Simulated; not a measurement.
C2H6ClSi, charge +1, singlet, geometry from GFN2-xTB (a state made from the parent by changing its charge). Base run: MP2/def2-SVP run with an electronic-structure code.

Input for the program:
Input:
```yaml
crystal:
  periodic: [false, false, false]
  atoms:
    - {symbol: C, position_ang: [-1.44691649, -1.38485072, 0.44240738]}
    - {symbol: Si, position_ang: [0.04137962, -0.28869987, 0.10930196]}
    - {symbol: C, position_ang: [1.77817706, -0.92630856, 0.43259904]}
    - {symbol: Cl, position_ang: [-0.21902998, 1.52814197, -0.57855555]}
    - {symbol: H, position_ang: [-1.38433811, -1.87347015, 1.41570989]}
    - {symbol: H, position_ang: [-1.52919804, -2.18252101, -0.29754036]}
    - {symbol: H, position_ang: [-2.38007361, -0.81884293, 0.41370956]}
    - {symbol: H, position_ang: [2.53630916, -0.27119096, -0.00102202]}
    - {symbol: H, position_ang: [1.98501940, -0.99768171, 1.50156720]}
    - {symbol: H, position_ang: [1.92891287, -1.92595283, 0.02275415]}
basis:
  gaussian:
    orbitals: def2-SVP
total_charge: 1
magnetization: {spin_polarized: false}
correlation: {method: mp2}
```

The base run was repeated with changes; each row names its change, and settings that it needs were set with it.

```tsv
change	ΔE vs base (mEh)	MP2 correlation (Eh)	basis functions
base	0.000	-0.49951	94
method = bccd_t	-67.428	-0.49951	94
fitting = cc-pVTZ-JKFIT (mean field), cc-pVTZ-RIFIT (correlation)	0.071	-0.49945	94
accuracy = high	-0.004	-0.49951	94
electrons = outside_noble_gas	0.000	-0.49951	94
method = bccd	-50.841	-0.49951	94
lower_state_search = off	0.000	-0.49951	94
electrons = all	-24.616	-0.52413	94
method = rpa	-100.1	-	94
method = ccsd	-51.547	-0.49951	94
```
